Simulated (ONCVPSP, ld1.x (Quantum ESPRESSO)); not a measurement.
## Pseudopotentials across the periodic table

Generated with ld1.x 7.5 (TM, RRKJ, ultrasoft, PAW), atompaw 4.2 or ONCVPSP 4.0.1. The cutoff is in Ry: for ld1.x and atompaw files where the sum of valence levels is converged to 10 mRy in a Bessel basis, for ONCV files where the hardest occupied wave has 1 mHa per electron of residual kinetic energy. The error is the largest all-electron minus pseudo excitation energy over each file’s own four to seven test configurations (ionisations up to +4, promotions, holes and added fractions of an electron), all of which were solved. The labels leave out finer settings (local radius, basis sizes, second energies), which also bear on the numbers. Spin-polarised tests are not counted. The rows are a selection from randomly drawn settings: files with unsolved tests, undetermined cutoffs or missed reference levels are left out.

| element | potential | cutoff (Ry) | largest error (meV) | bound ghosts |
| --- | --- | --- | --- | --- |
| C | TM, PBE, non-relativistic, rc 1.25/2.65/2.80 (spd), local p, core correction no, reference 2s1 2p3 | 30 | +1103 | none |
| Se | ONCV, PBE, scalar-relativistic, rc 0.75/1.00/0.95 (spd), local smoothed, core correction yes, reference 3s2 3p6 3d10 4s1 4p5, qcut 16.1/15/15.4, projectors 2/2/3 | 210 | -155 | none |
| Ta | TM, LDA (PZ), scalar-relativistic, rc 2.95/3.70/2.90 (spd), local s, core correction no, reference 5d3 6s1.5 6p0 | 21 | +523 | none |
| Th | ONCV, LDA (Perdew-Wang 92), scalar-relativistic, rc 2.30/2.15/4.00/3.80 (spdf), local smoothed, core correction yes, reference 6s2 6p6 6d2 7s2, qcut 4.3/4.2/4.5/3.3, projectors 2/1/1/3 | 20 | -11 | none |

(1) Fill in the row for Co: ONCV, LDA (Perdew-Zunger), scalar-relativistic, rc 1.45/1.60/1.60 (spd), local smoothed, core correction yes, reference 3s2 3p6 3d7 4s1.5 4p0.5, qcut 9.7/10.8/7.9, projectors 2/2/2.

(2) Fill in the row for Mo: PAW, LDA (PZ), scalar-relativistic, rc 2.90/1.95/1.95 (spd), local smoothed, core correction yes, reference 4p6 4d5 5s1 5p0.

## Answers

(1) cutoff 68 Ry, largest error +60 meV, bound ghosts: none.

(2) cutoff 30 Ry, largest error -156 meV, bound ghosts: none.

Run times: 6 timed runs behind this needed 1 to 4.8 s of wall time each (median 3.2 s), on one thread (processor not recorded).
